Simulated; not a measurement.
The numbers below are computed, except where a source is named.
Exchange energies: the exact (Fock) value of the Kohn-Sham orbitals and density-functional approximations, as 100 (|E| - |E exact|)/|E exact|, negative where the magnitude is too small. Species: F2+ [He] 2s2 2p3; Mt4+ [Rn] 5f14 6d5. Level of theory: non-relativistic Kohn-Sham, r2SCAN, spin-polarised, spherical densities, point nucleus; meta-GGA in the generalised Kohn-Sham scheme (a radial shooting solver on a logarithmic mesh with Libxc functionals). Every spin shell is full or empty, so the densities are truly spherical. Functionals are evaluated on that one density, not self-consistently.

functional            F2+      Mt4+
exact (hartree)  -9.20203  -568.800
LDA                -10.29     -3.34
B88                 -0.22     +0.01
PBE                 -0.90     -0.36
PBEsol              -4.44     -1.62
RPBE                +0.12     -0.27
PW86                +0.43     -0.52
OPTX                -0.10     +2.22
SOGGA               -4.53     -1.62
G96                 -0.14     +0.44
TPSS                +0.25     -0.53
revTPSS             -0.20     -0.91
Tao-Mo              +0.11     -0.85
TASK                -2.58     -1.62

Run times: of two timed runs behind this, the shorter needed 0.07 s of wall time and the longer 0.25 s, on one thread (processor not recorded).
